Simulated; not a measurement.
Calculated with an electronic-structure code (gas phase, PBE0-D4/def2-TZVP geometries, no zero-point term in ΔE). CBS: MP2 limit from def2 TZ/QZ plus the TZ coupled-cluster correction, frozen cores. This one scheme is used for every species. Each species was taken in one conformer, which may not be the lowest.

Consider the substitution at a C–C bond: `BCC[SiH2]C` + `[AlH2][SH]` → `C[SiH2]C[S][AlH2]` + `BC`.

`BCC[SiH2]C`:

Z-matrix (Å, degrees):
```
C
C 1 1.531
B 1 1.552 2 118.5
H 1 1.103 2 111.1 3 -124.0
H 1 1.103 2 111.2 3 123.2
Si 2 1.878 1 114.3 3 178.7
H 2 1.096 1 110.0 3 -58.9
H 2 1.095 1 109.9 3 56.7
H 3 1.199 1 122.1 2 1.1
H 3 1.199 1 119.4 2 -179.1
C 6 1.873 2 111.7 1 60.9
H 6 1.493 2 108.8 1 -59.8
H 6 1.492 2 109.8 1 -177.4
H 11 1.093 6 110.9 2 59.8
H 11 1.092 6 110.8 2 179.7
H 11 1.093 6 111.3 2 -60.5
```

`[AlH2][SH]`:

Cartesian coordinates in Å:
```
Al 0.422 -0.383 -0.316
S -0.322 1.471 0.561
H 1.837 -0.316 -1.012
H -0.470 -1.684 -0.220
H -1.467 0.912 0.987
```

`C[SiH2]C[S][AlH2]`:

Cartesian coordinates in Å:
```
C -0.352 1.322 1.763
Si -0.751 -0.415 1.225
C -0.049 -0.757 -0.499
S 1.792 -0.605 -0.415
Al 1.308 -0.329 -2.523
H -0.803 2.053 1.087
H -0.734 1.509 2.769
H 0.728 1.481 1.767
H -2.226 -0.624 1.159
H -0.164 -1.424 2.144
H -0.356 -1.751 -0.835
H -0.523 0.003 -1.153
H 0.999 1.136 -3.037
H 1.132 -1.599 -3.450
```

`BC`:

Z-matrix (Å, degrees):
```
C
B 1 1.548
H 1 1.091 2 115.2
H 1 1.105 2 103.3 3 -114.8
H 1 1.091 2 115.2 3 130.4
H 2 1.199 1 120.9 3 -157.0
H 2 1.199 1 120.9 3 26.7
```

| level | ΔE (kcal/mol) |
| --- | --- |
| CCSD/def2-TZVPP | 9.2 |
| CCSD(T)/def2-TZVPP | 8.2 |

Q: What does CCSD(T)/CBS give? (Best estimate.)

A: Computed: +7.6 kcal/mol. The listed levels differ from it by 1.6, 0.6 kcal/mol.

Largest T1 diagnostic among the species: 0.011.

In def2-TZVPP, CCSD(T) changes the Hartree–Fock value by −3.7 kcal/mol (the triples alone add −1.0 kcal/mol) and MP2 changes it by −5.3 kcal/mol. The D4 term adds −1.6 kcal/mol with B3LYP and −0.8 kcal/mol with PBE0; it sums over pairs of atoms, weighted by their polarisabilities, and B3LYP, whose exchange is more repulsive, gets the larger term.

B3LYP here is the variant with VWN-RPA as its local correlation; programs differ in this.

CCSD(T)/CBS has its own doubt, a few kJ/mol and more with outer-core shells, so smaller differences from it don't rank the levels.

Wall times of runs on species here (5 to 16 atoms): PBE0-D4/def2-TZVPP single point (4 runs), 1.3 to 6 s each on 2 to 4 threads; PBE0-D4/def2-TZVP relaxation (4 runs), 9 to 95 s each on 2 to 4 threads; PBE0-D4/def2-TZVP vibrational analysis (2 runs), 32 to 38 s each on 2 threads; CCSD(T)/def2-TZVPP single point (4 runs), 5.5 s to 18 min each on 2 to 4 threads. They ran on Arm Neoverse V1 or Arm Neoverse V2 (where recorded). Some hosts were shared with other jobs. The program was a development build.
